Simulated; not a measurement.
Values are calculated unless marked as measured or tabulated.
Polarisability of the gadolinium ion Gd+, [Xe] 4f7 5d1 6s1, at imaginary frequency. Level of theory: scalar-relativistic Kohn-Sham, LB94 model potential, spin-polarised, spherical densities, finite nucleus; open shells are filled with parallel spins first (spin-orbit coupling, left out, can overturn this in heavy ions); Fermi nuclear charge, rms radius 5.1569 fm (a radial shooting solver on a logarithmic mesh with Libxc functionals). Response by self-consistent Sternheimer equations with the Hartree and adiabatic LDA kernel, the relativistic mass of each level held fixed and spin-orbit coupling left out.

w (hartree),alpha1(iw) (bohr^3)
0.00266,53.00
0.0143,52.66
0.0360,50.90
0.0697,46.01
0.118,37.45
0.186,27.42
0.280,18.91
0.413,12.88
0.605,8.818
0.892,5.941
1.35,3.768
2.12,2.139
3.59,1.039
6.94,0.3975
17.5,0.09157

Static values: alpha1 = 53.01 bohr^3 (7.855 angstrom^3; uncoupled 77.98). C6 = 452.5, triple-dipole C9 = 16210 atomic units. One-pole (London) frequency 4 C6 / (3 alpha1^2) = 0.215 hartree, against 0.500 for minus the highest occupied eigenvalue.

Cost: the run behind this took 1.6 s of wall time on one thread (processor not recorded).
